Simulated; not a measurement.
Mc2+, configuration [Rn] 5f14 6d10 7s1 7p(1/2: 2, 3/2: 0) (not the ground configuration). Method: Dirac Kohn-Sham, PBE, spin-unpolarised, spherical densities, finite nucleus; Fermi nuclear charge, rms radius 6.1 fm (estimated from 0.836 A^(1/3) + 0.57 fm); computed with a radial shooting solver on a logarithmic mesh with Libxc functionals.

Radial electron density D(r) = 4 pi r^2 rho(r):

```
   r/bohr * D(r) (the largest magnitude, 239, reaches the edge; | marks zero)
 0.001818 |                                *
 0.002134 |                                    *
 0.002504 |                                        *
 0.002939 |                                           *
 0.003449 |                                              *
 0.004015 |                                                *
 0.004711 |                                                 *
 0.005529 |                                                 *
 0.006488 |                                                *
 0.007614 |                                              *
 0.008864 |                                            *
   0.0104 |                                         *
  0.01221 |                                        *
  0.01432 |                                        *
  0.01681 |                                          *
  0.01957 |                                              *
  0.02297 |                                                  *
  0.02695 |                                                     *
  0.03163 |                                                     *
  0.03711 |                                                  *
  0.04321 |                                              *
   0.0507 |                                            *
   0.0595 |                                              *
  0.06982 |                                                  *
  0.08194 |                                                      *
  0.09616 |                                                    *
   0.1119 |                                              *
   0.1314 |                                       *
   0.1542 |                                      *
   0.1809 |                                         *
   0.2123 |                                          *
   0.2471 |                                    *
     0.29 |                          *
   0.3403 |                   *
   0.3994 |                 *
   0.4687 |                  *
   0.5456 |                *
   0.6403 |             *
   0.7514 |         *
   0.8818 |      *
    1.035 |     *
    1.205 |   *
    1.414 |  *
    1.659 | *
    1.947 |*
    2.285 |*
    2.681 *
    3.121 *
    3.663 *
    4.298 *
    5.044 *
    5.919 *
    6.891 *
```

D(r) has 5 maxima, at r = 0.00514, 0.0292, 0.0853, 0.202, 0.465 bohr, and minima at 0.0129, 0.0515, 0.147, 0.393 bohr, inside which lie 2.30, 10.47, 30.24, 63.61 electrons.

Timing: the run behind this took 0.28 s (wall time) on one thread (processor not recorded).
